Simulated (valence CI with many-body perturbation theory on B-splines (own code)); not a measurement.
**Cn38+: key properties**

Method: configuration interaction combined with many-body perturbation theory (CI+MBPT): six valence electrons over a frozen Dirac-Fock core [Xe] 4f14, radial functions for each j: 7 s, 7 p, 8 d, 6 f, 4 g, 1 h, with the one-electron correlation potential Σ1, the two-electron term Σ2, the three-electron term Σ3, Breit, model QED; selected CI, second order for the rest, scaled by the run's own slope (own B-spline code, finite nucleus).

The last digits are not significant, and no measured levels were compared; by estimate large intervals hold to a few tenths of a per cent, small ones and those within an open d or f shell to about a per cent. Not all symmetries were solved, so the list stops early. Among the levels kept, up to 450 cm⁻¹ of a level comes from second order outside the variational space, and about a tenth of that is noise between levels of different J, which matters for small intervals. Only levels of the ground parity were solved; by the run's estimate the other parity begins above the list, which can be wrong where configurations are misplaced. The start configuration was taken from a lighter ion of the sequence.

Levels are named by their leading jj configuration (3d3/2^4 stands for four electrons in 3d with j = 3/2), which in mixed levels can hold well under half, so a name can repeat and another be missing.

Rates and lifetimes use the calculated energies. Strong lines usually hold to 10 to 20 %, long lifetimes can be off by a factor of two.

(1) What is the ground level?

(2) How well does LS coupling describe the low levels?

(3) Name the longest-lived excited levels whose lifetime is computed, and their main decay.

(4) What is the ionisation energy?

Results:

(1) (5d3/2^4 5d5/2^2) J=4, composition 42 % 5d6 3F + 25 % 5d6 5D + 16 % 5d6 1G, g = 1.223.

(2) Among the lowest 7 levels the leading LS term, summed over configurations, holds 49 % on average. For single configurations the figures are 49 % in LS and 98 % in jj coupling. Terms mix most in the J = 2 level at 19029 cm⁻¹, where the leading one holds 36 %.

(3) (5d3/2^4 5d5/2^2) J=2 at 19029 cm⁻¹ lives 209 s, mostly by E2 to (5d3/2^4 5d5/2^2) J=4; (5d3/2^4 5d5/2^2) J=0 at 68495 cm⁻¹ lives 454 ms, mostly by E2 to (5d3/2^4 5d5/2^2) J=2.

(4) 1365 eV.

Timing: the run behind this needed 38 min of wall time on one thread of Intel Xeon at 2.3 GHz. The host was shared, so the time is rough.
